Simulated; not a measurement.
Values are calculated unless marked as measured or tabulated.
Neutral copernicium, configuration [Rn] 5f14 6d10 7s2 (a chosen configuration; the ground configuration is not known). Code: a radial shooting solver on a logarithmic mesh with Libxc functionals. Model: scalar-relativistic Kohn-Sham, SCAN, spin-polarised, spherical densities, finite nucleus; meta-GGA in the generalised Kohn-Sham scheme; Fermi nuclear charge, rms radius 6.07 fm (estimated from 0.836 A^(1/3) + 0.57 fm).

X-ray form factor f0, the Fourier transform of the density (f0(0) = 112):

sin(theta)/lambda (1/angstrom),f0 (electrons)
0.05,110.604
0.1,106.857
0.15,101.742
0.2,96.177
0.25,90.718
0.3,85.602
0.4,76.567
0.5,68.950
0.6,62.487
0.8,52.211
1,44.590
1.25,37.688
1.5,32.603
2,24.844

The calculation behind this took 3.8 s (wall time) on one thread (processor not recorded).
